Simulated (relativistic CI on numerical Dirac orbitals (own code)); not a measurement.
**Level scheme of Og⁴³⁺**

Method of calculation: Dirac-Coulomb-Breit CI, orbitals from a KLI potential per configuration, a model potential for QED, unscaled Slater integrals (own radial code, finite nucleus).

Configuration list (outside the closed core [Kr] 4d10): 4f¹⁴5s²5p⁶5d⁷, 4f¹⁴5s²5p⁶5d⁶5f, 4f¹⁴5s²5p⁵5d⁸, 4f¹⁴5s²5p⁶5d⁶5g, 4f¹⁴5s²5p⁶5d⁶6s, 4f¹⁴5s²5p⁵5d⁷5f, 4f¹⁴5s5p⁶5d⁸, 4f¹⁴5s²5p⁶5d⁵5f6s, 4f¹⁴5s²5p⁶5d⁶6p, 4f¹⁴5s²5p⁵5d⁷5g, 4f¹⁴5s5p⁶5d⁷5f, 4f¹⁴5s²5p⁶5d⁵6s6p, 4f¹⁴5s²5p⁵5d⁷6s, 4f¹³5s²5p⁶5d⁸, 4f¹⁴5s²5p⁶5d⁵6s², 4f¹⁴5s²5p⁶5d⁴5f6s², 4f¹⁴5s²5p⁶5d⁴5g6s², 4f¹⁴5s²5p⁵5d⁵5f6s², 4f¹⁴5p⁶5d⁹, 4f¹⁴5p⁵5d¹⁰, 4f¹⁴5p⁵5d⁹5f. Double excitations out of closed p, d and f shells are left out; levels of such configurations are missing from the list, as are those of other unlisted configurations, and high levels can miss mixing partners. These lack a partner that the ground configuration has and come out too high: 4f¹⁴5s²5p⁵5d⁷5g, 4f¹⁴5s²5p⁵5d⁷6s, 4f¹³5s²5p⁶5d⁸.

The lowest level is 4f¹⁴5s²5p⁶5d⁷ ⁴F9/2, with 53 % of that term; Hund's rules for 4f¹⁴5s²5p⁶5d⁷ give ⁴F with J = 9/2, in agreement.

| No. | Configuration | Term | J | E (cm⁻¹) | % | Next component (%) | jj configuration (%) |
| --- | --- | --- | --- | --- | --- | --- | --- |
| 1 | 4f¹⁴5s²5p⁶5d⁷ | ⁴F | 9/2 | 0 | 53 | 39 ²G | 5d5/2^3 (99) |
| 2 | 4f¹⁴5s²5p⁶5d⁷ | ²P | 3/2 | 37719 | 49 | 29 ²D | 5d5/2^3 (99) |
| 3 | 4f¹⁴5s²5p⁶5d⁷ | ²D | 5/2 | 65566 | 52 | 22 ⁴P | 5d5/2^3 (99) |
| 4 | 4f¹⁴5s²5p⁶5d⁷ | ⁴F | 7/2 | 418407 | 81 | 16 ²G | 5d3/2^3 5d5/2^4 (99) |
| 5 | 4f¹⁴5s²5p⁶5d⁷ | ⁴F | 9/2 | 438141 | 40 | 37 ²H | 5d3/2^3 5d5/2^4 (99) |
| 6 | 4f¹⁴5s²5p⁶5d⁷ | ⁴P | 3/2 | 448231 | 38 | 32 ²D | 5d3/2^3 5d5/2^4 (99) |
| 7 | 4f¹⁴5s²5p⁶5d⁷ | ⁴P | 5/2 | 453072 | 56 | 20 ²D | 5d3/2^3 5d5/2^4 (99) |
| 8 | 4f¹⁴5s²5p⁶5d⁷ | ²P | 1/2 | 458267 | 51 | 49 ⁴P | 5d3/2^3 5d5/2^4 (99) |
| 9 | 4f¹⁴5s²5p⁶5d⁷ | ²H | 11/2 | 463651 | 99 | 1 4f¹⁴5s²5p⁵5d⁷5f ²H | 5d3/2^3 5d5/2^4 (99) |
| 10 | 4f¹⁴5s²5p⁶5d⁷ | ²F | 7/2 | 485192 | 61 | 36 ²G | 5d3/2^3 5d5/2^4 (99) |
| 11 | 4f¹⁴5s²5p⁶5d⁷ | ²F | 5/2 | 493206 | 55 | 36 ²D | 5d3/2^3 5d5/2^4 (99) |
| 12 | 4f¹⁴5s²5p⁶5d⁷ | ²D | 3/2 | 554852 | 88 | 7 ²P | 5d3/2^3 5d5/2^4 (99) |
| 13 | 4f¹⁴5s²5p⁶5d⁷ | ⁴F | 5/2 | 859238 | 69 | 27 ²D | 5d3/2^2 5d5/2^5 (99) |
| 14 | 4f¹⁴5s²5p⁶5d⁷ | ⁴P | 3/2 | 870634 | 37 | 36 ⁴F | 5d3/2^2 5d5/2^5 (99) |
| 15 | 4f¹⁴5s²5p⁶5d⁷ | ²H | 9/2 | 887252 | 55 | 38 ²G | 5d3/2^2 5d5/2^5 (99) |
| 16 | 4f¹⁴5s²5p⁶5d⁷ | ⁴P | 1/2 | 888639 | 51 | 49 ²P | 5d3/2^2 5d5/2^5 (99) |
| 17 | 4f¹⁴5s²5p⁶5d⁷ | ²G | 7/2 | 893460 | 47 | 36 ²F | 5d3/2^2 5d5/2^5 (99) |
| 18 | 4f¹⁴5s²5p⁶5d⁷ | ²D | 5/2 | 967131 | 64 | 22 ²F | 5d3/2^2 5d5/2^5 (99) |
| 19 | 4f¹⁴5s²5p⁶5d⁷ | ²D | 3/2 | 1323977 | 50 | 29 ⁴F | 5d3/2 5d5/2^6 (99) |
| 20 | 4f¹⁴5s²5p⁶5d⁶5f | ⁴G° | 9/2 | 1859579 | 21 | 19 ²H° | 5d5/2^2 5f5/2 (97) |
| 21 | 4f¹⁴5s²5p⁶5d⁶5f | ⁴F° | 7/2 | 1875466 | 19 | 15 ²F° | 5d5/2^2 5f5/2 (93) |
| 22 | 4f¹⁴5s²5p⁶5d⁶5f | ⁴H° | 11/2 | 1881012 | 21 | 18 ²H° | 5d5/2^2 5f5/2 (94) |
| 23 | 4f¹⁴5s²5p⁶5d⁶5f | ⁴D° | 5/2 | 1889445 | 19 | 18 ⁴F° | 5d5/2^2 5f5/2 (96) |
| 24 | 4f¹⁴5s²5p⁶5d⁶5f | ⁴D° | 1/2 | 1893402 | 53 | 28 ²P° | 5d5/2^2 5f5/2 (95) |
| 25 | 4f¹⁴5s²5p⁶5d⁶5f | ⁴D° | 3/2 | 1894644 | 27 | 21 ²D° | 5d5/2^2 5f5/2 (97) |
| 26 | 4f¹⁴5s²5p⁶5d⁶5f | ²F° | 5/2 | 1905693 | 23 | 22 ⁴F° | 5d5/2^2 5f5/2 (97) |
| 27 | 4f¹⁴5s²5p⁶5d⁶5f | ⁴P° | 3/2 | 1908027 | 18 | 14 ⁴D° | 5d5/2^2 5f5/2 (92) |
| 28 | 4f¹⁴5s²5p⁶5d⁶5f | ²I° | 13/2 | 1909240 | 22 | 19 ⁴H° | 5d5/2^2 5f5/2 (95) |
| 29 | 4f¹⁴5s²5p⁶5d⁶5f | ²H° | 9/2 | 1923915 | 23 | 22 ²G° | 5d5/2^2 5f5/2 (97) |
| 30 | 4f¹⁴5s²5p⁶5d⁶5f | ²G° | 7/2 | 1933811 | 21 | 19 ⁴F° | 5d5/2^2 5f5/2 (94) |
| 31 | 4f¹⁴5s²5p⁵5d⁸ | ⁴G° | 11/2 | 1954864 | 77 | 12 ²H° | 5p3/2^3 5d5/2^4 (88) |
| 32 | 4f¹⁴5s²5p⁵5d⁸ | ⁴F° | 9/2 | 1958483 | 34 | 22 ²G° | 5p3/2^3 5d5/2^4 (60) |
| 33 | 4f¹⁴5s²5p⁵5d⁸ | ²D° | 5/2 | 1965630 | 43 | 14 ²F° | 5p3/2^3 5d5/2^4 (78) |
| 34 | 4f¹⁴5s²5p⁵5d⁸ | ²P° | 1/2 | 1968394 | 30 | 19 4f¹⁴5s²5p⁶5d⁶5f ²P° | 5p3/2^3 5d5/2^4 (53) |
| 35 | 4f¹⁴5s²5p⁵5d⁸ | ²F° | 7/2 | 1978786 | 30 | 27 ⁴D° | 5p3/2^3 5d5/2^4 (61) |
| 36 | 4f¹⁴5s²5p⁶5d⁶5f | ²F° | 5/2 | 1989133 | 32 | 25 ⁴G° | 5d5/2^2 5f5/2 (90) |
| 37 | 4f¹⁴5s²5p⁶5d⁶5f | ⁴H° | 13/2 | 2000273 | 38 | 25 ²I° | 5d5/2^2 5f7/2 (95) |
| 38 | 4f¹⁴5s²5p⁵5d⁸ | ²F° | 7/2 | 2008517 | 23 | 17 4f¹⁴5s²5p⁶5d⁶5f ²F° | 5d5/2^2 5f7/2 (54) |
| 39 | 4f¹⁴5s²5p⁶5d⁶5f | ⁴I° | 15/2 | 2012608 | 43 | 25 ⁶H° | 5d5/2^2 5f7/2 (99) |
| 40 | 4f¹⁴5s²5p⁶5d⁶5f | ²D° | 3/2 | 2013354 | 25 | 18 ²P° | 5d5/2^2 5f7/2 (72) |
| 41 | 4f¹⁴5s²5p⁶5d⁶5f | ⁴G° | 11/2 | 2043734 | 35 | 22 ²H° | 5d5/2^2 5f7/2 (91) |
| 42 | 4f¹⁴5s²5p⁶5d⁶5f | ⁴F° | 9/2 | 2046937 | 31 | 27 ²G° | 5d5/2^2 5f7/2 (97) |
| 43 | 4f¹⁴5s²5p⁵5d⁸ | ²D° | 5/2 | 2070445 | 31 | 12 4f¹⁴5s²5p⁶5d⁶5f ²D° | 5p3/2^3 5d5/2^4 (55) |
| 44 | 4f¹⁴5s²5p⁵5d⁸ | ⁴D° | 7/2 | 2080364 | 26 | 22 ²F° | 5p3/2^3 5d5/2^4 (55) |
| 45 | 4f¹⁴5s²5p⁶5d⁶5f | ²G° | 9/2 | 2090453 | 16 | 15 ⁴F° | 5d5/2^2 5f7/2 (50) |

Energies count from the lowest computed level; ° marks odd parity. Filled j subshells are mostly left out of the jj labels.

The mean weight of the leading LS term, summed over parents, in these 45 levels is 42 %, and that of the leading jj configuration (from the same eigenvectors) 90 %, so jj coupling describes them better and the LS labels are nominal.

At this charge energies of transitions that change n are usually good to better than 1 %, and those within a shell (Δn = 0) to a few per cent.

LS names give the leading component of a level, which can be under half, so a name can repeat, a term be missing and a line seem to break the LS rules.

Timing: the calculation behind this took 7.7 s (wall time) on one thread of Intel Xeon 6975P-C (Granite Rapids). The host was shared with other jobs, which can slow a run.
